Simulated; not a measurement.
The numbers below are computed, except where a source is named.
Cm3+, 93 electrons, occupied as [Rn] 5f7 (the NIST ground configuration). Code: a radial shooting solver on a logarithmic mesh with Libxc functionals. Model: non-relativistic Kohn-Sham, PBE, spin-unpolarised, spherical densities, point nucleus; relativity is left out, which matters for an element this heavy.

Normalised radial functions P(r) = r R(r), r in bohr:

r              5d       6s
0.001088   0.0000   0.0346
0.001463   0.0000   0.0448
0.001951   0.0001   0.0569
0.002623   0.0002   0.0714
0.003526   0.0005   0.0872
0.004741   0.0013   0.1026
0.006323   0.0028   0.1139
0.008502   0.0064   0.1161
0.01143    0.0143   0.1010
0.01537    0.0306   0.0603
0.02066    0.0629  -0.0098
0.02756    0.1201  -0.0970
0.03705    0.2160  -0.1728
0.04981    0.3488  -0.1770
0.06697    0.4814  -0.0607
0.08932    0.5188   0.1370
0.1201     0.3328   0.2638
0.1615    -0.1233   0.1208
0.2171    -0.6211  -0.2263
0.2895    -0.6997  -0.3552
0.3893    -0.1013   0.0146
0.5233     0.8147   0.4875
0.7036     1.3060   0.3554
0.9385     1.0929  -0.3418
1.262      0.5633  -0.9123
1.696      0.1808  -0.8833
2.281      0.0335  -0.4865
3.042      0.0034  -0.1623
4.09       0.0001  -0.0283
5.499      0.0000  -0.0022

5d: eigenvalue -149.66 eV, 2 radial nodes at r = 0.151, 0.403 bohr, <r> = 0.805 bohr, 90 % of the charge inside 1.17 bohr. 6s: eigenvalue -62.266 eV, 5 radial nodes at r = 0.0199, 0.0736, 0.180, 0.386, 0.825 bohr, <r> = 1.57 bohr, 90 % of the charge inside 2.22 bohr.

Cost: the calculation behind this took 0.19 s (wall time) on one thread (processor not recorded).
